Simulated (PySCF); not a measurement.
Here is a job for PySCF.
```python
from pyscf import gto, scf, dft

mol = gto.Mole()
mol.atom = '''
    Cl    1.92368101   -0.46890868   -0.03732188
    Si   -0.03298565   -0.00434020   -0.00579392
    Cl   -1.32247069   -1.44116340    0.01183131
    Cl   -0.61508738    1.82053701    0.03231700
'''
mol.basis = '6-31g'
mol.charge = 1
mol.verbose = 4
mol.build()

mf = dft.RKS(mol)
mf.xc = 'b3lyp'
mf.kernel()
g = mf.nuc_grad_method()
grad = g.kernel()
```

Task: What is the computed nuclear repulsion energy (B3LYP/6-31G, gradient run with PySCF)?

Result: 329.2624 Eh

Task: What is the computed Mulliken (on the basis functions themselves) charges in atom order (B3LYP/6-31G, gradient)?

Result: Cl1 0.08, Si2 0.66, Cl3 0.12, Cl4 0.14

Task: Predict the HOMO energy from B3LYP/6-31G, gradient.

Result: -15.59 eV

Task: Roughly what does it cost on one core?

Result: about 15 core-seconds (a rough figure).
